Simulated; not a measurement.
All-electron atom: Tc in [Ar] 3d10 4s2 4p4 4d5 5s2 5p2 (not the ground configuration). Method: scalar-relativistic Kohn-Sham, XLYP, spin-unpolarised, spherical densities, finite nucleus; Fermi nuclear charge, rms radius 4.4112 fm; computed with a radial shooting solver on a logarithmic mesh with Libxc functionals.

Local quantities along the radius. ELF = 1/(1 + alpha^2) is the electron localisation function; alpha = (tau - tau_W)/tau_unif compares the Pauli kinetic energy density with that of the uniform gas. tau is taken from the large components.

```
   r/bohr * ELF (the largest magnitude, 1, reaches the edge; | marks zero)
 0.001168 |                                                      *
 0.001571 |                                                      *
 0.002112 |                                                      *
 0.002817 |                                                      *
 0.003787 |                                                      *
 0.005091 |                                                      *
 0.006845 |                                                      *
 0.009203 |                                                      *
  0.01237 |                                                      *
   0.0165 |                                                     *
  0.02219 |                                                   *
  0.02983 |                                           *
  0.04011 |                        *
  0.05392 |                *
   0.0725 |                           *
  0.09669 |                                        *
     0.13 |                                       *
   0.1748 |                    *
    0.235 |                  *
   0.3159 |                                     *
   0.4248 |                                         *
   0.5665 |                     *
   0.7617 |           *
    1.024 |                                  *
    1.377 |                           *
    1.851 |            *
    2.469 |                  *
    3.319 |                                *
    4.463 |                          *
        6 |         *
    8.067 |*
    10.85 *
```

On this mesh the ELF has minima near r = 0.054, 0.20, 0.66, 1.9 bohr, which separate the shells, and maxima near 0.11 (0.77), 0.36 (0.77), 1.2 (0.63), 3.3 (0.60).

Run time: the run behind this took 0.15 s on one thread (processor not recorded).
